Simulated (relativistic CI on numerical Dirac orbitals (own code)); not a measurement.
## Inner-shell lines of Ds LXXIX

Method of calculation: Dirac-Coulomb-Breit CI, separate exchange-only KLI orbitals for each configuration, QED by a radiative potential, valence Slater integrals scaled by 0.85 (own radial code, finite nucleus).

Configurations in the expansion (outside the closed core [Ne] 3s2 3d10): 3p6 4s2 4p2, 3p5 4s2 4p2 4d, 3p5 4s2 4p2 5s, 3p5 4s2 4p2 5d, 3p5 4s 4p3 5s, 3p6 4s 4p3. Levels of other configurations are missing.

The table holds the strongest lines. The upper levels have an inner-shell vacancy. Auger decay, open to those above the ionisation limit, is not computed, and radiative decays to configurations outside the model are missing too. Absolute energies can be off by a few tenths of a per cent, and at this charge the scaling can make term splittings too narrow, so close lines can change order. LS names give the leading component, which can be well under half, for lower levels too. Brackets number the levels in order of energy.

```tsv
λ (Å)	Upper	Lower	A (s⁻¹)	gA (s⁻¹)
1.9553	3p5 4s2 4p2 4d 3F°_3 [54]	3p6 4s2 4p2 1D_2 [3]	2.28e+14	1.60e+15
1.95513	3p5 4s2 4p2 4d 3P°_2 [51]	3p6 4s2 4p2 3P_1 [2]	3.33e+14	1.67e+15
1.95343	3p5 4s2 4p2 4d 1D°_2 [59]	3p6 4s2 4p2 1D_2 [3]	2.29e+14	1.14e+15
1.95276	3p5 4s2 4p2 4d 3D°_1 [21]	3p6 4s2 4p2 3P_0 [1]	7.61e+14	2.28e+15
1.95272	3p5 4s2 4p2 4d 3D°_3 [104]	3p6 4s2 4p2 3P_2 [6]	7.12e+14	4.98e+15
1.95195	3p5 4s2 4p2 4d 3D°_3 [63]	3p6 4s2 4p2 1D_2 [3]	4.54e+14	3.18e+15
1.95192	3p5 4s2 4p2 4d 3D°_2 [57]	3p6 4s2 4p2 3P_1 [2]	3.60e+14	1.80e+15
1.94875	3p5 4s2 4p2 4d 1D°_2 [68]	3p6 4s2 4p2 1D_2 [3]	4.96e+14	2.48e+15
1.94873	3p5 4s2 4p2 4d 3P°_2 [107]	3p6 4s2 4p2 3P_2 [6]	4.89e+14	2.44e+15
1.44404	3p5 4s2 4p2 5d 3D°_1 [125]	3p6 4s2 4p2 3P_0 [1]	4.09e+14	1.23e+15
1.44273	3p5 4s2 4p2 5d 3D°_3 [199]	3p6 4s2 4p2 1D_2 [3]	2.41e+14	1.69e+15
1.44263	3p5 4s2 4p2 5d 3D°_1 [189]	3p6 4s2 4p2 3P_1 [2]	3.38e+14	1.01e+15
1.44263	3p5 4s2 4p2 5d 1D°_2 [200]	3p6 4s2 4p2 1D_2 [3]	3.68e+14	1.84e+15
1.44251	3p5 4s2 4p2 5d 3D°_2 [190]	3p6 4s2 4p2 3P_1 [2]	2.64e+14	1.32e+15
1.44238	3p5 4s2 4p2 5d 1P°_1 [202]	3p6 4s2 4p2 1D_2 [3]	3.93e+14	1.18e+15
1.44115	3p5 4s2 4p2 5d 3D°_3 [317]	3p6 4s2 4p2 3P_2 [6]	2.65e+14	1.86e+15
1.44092	3p5 4s2 4p2 5d 3P°_2 [320]	3p6 4s2 4p2 3P_2 [6]	3.07e+14	1.54e+15
1.43537	3p5 4s2 4p2 4d 3G°_3 [221]	3p6 4s2 4p2 1D_2 [3]	2.23e+14	1.56e+15
1.43305	3p5 4s2 4p2 4d 3P°_2 [339]	3p6 4s2 4p2 3P_2 [6]	2.18e+14	1.09e+15
1.43266	3p5 4s2 4p2 4d 3D°_3 [341]	3p6 4s2 4p2 3P_2 [6]	2.41e+14	1.69e+15
```

Time and hardware: the run behind this took 1.3 s of wall time on one thread (processor not recorded).
